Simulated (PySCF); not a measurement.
A species of formula C5H7NO3Si has this rotational fingerprint, computed with PBE0/pcSseg-1 in PySCF (dipole) on a GFN2-xTB geometry, gas phase:

```
Rotational constants : A = 2760, B = 607.8, C = 520.9 MHz
Dipole components    : |μa| = 2.99 D, |μb| = 0.69 D, |μc| = 0.64 D
Inertial defect      : -44.23 u·Å²
κ                    : -0.92
```

Question: Which candidate fits, each taken in the one conformer that was computed?
A. `[CH:1]#[C:2][C:3](=[O:4])[O:5][Si@@H:6]([CH3:7])[NH:8][CH:9]=[O:10]` with C2–C3–O5–Si6 -178°, C3–O5–Si6–C7 -127°, O5–Si6–N8–C9 -179°, Si6–N8–C9–O10 1°
B. `[CH3:1]/[CH:2]=[C:3](/[C:4]#[N:5])[O:6][SiH2:7][O:8][CH:9]=[O:10]` with C2–C3–O6–Si7 174°, C3–O6–Si7–O8 56°, O6–Si7–O8–C9 173°, Si7–O8–C9–O10 -2°
C. `[CH3:1][C:2](=[O:3])[c:4]1[n:5][o:6][cH:7][c:8]1[O:9][SiH3:10]` with C1–C2–C4–N5 0°, C7–C8–O9–Si10 0°

Answer: A. It is C#CC(=O)O[Si@@H](C)NC=O, a near-prolate asymmetric top, point group C1. The candidates at the same level (rigid rotor, commonest isotopes):

```csv
SMILES,A (MHz),B (MHz),C (MHz),μa (D),μb (D),μc (D),Δ (u·Å²),point group,rotor
C#CC(=O)O[Si@@H](C)NC=O,2760,607.8,520.9,2.99,0.69,0.64,-44.23,C1,near-prolate asymmetric top
CC(=O)c1nocc1O[SiH3],1808,839.4,579.1,2.37,1.37,0.00,-8.80,Cs,asymmetric top
C/C=C(/C#N)O[SiH2]OC=O,2219,633.3,522.3,3.12,2.41,0.74,-58.21,C1,asymmetric top
```

`C/C=C(/C#N)O[SiH2]OC=O` has A 20 % too low; `CC(=O)c1nocc1O[SiH3]` has B 38 % too high. No structure here is proved a minimum.

Run times: 3 timed runs behind this (PBE0/pcSseg-1 NMR shielding; inputs of 17 atoms) took 71 to 94 s of wall time each, on one thread of Arm Neoverse N1 or Arm Neoverse V1. The hosts were shared, so the times are rough.
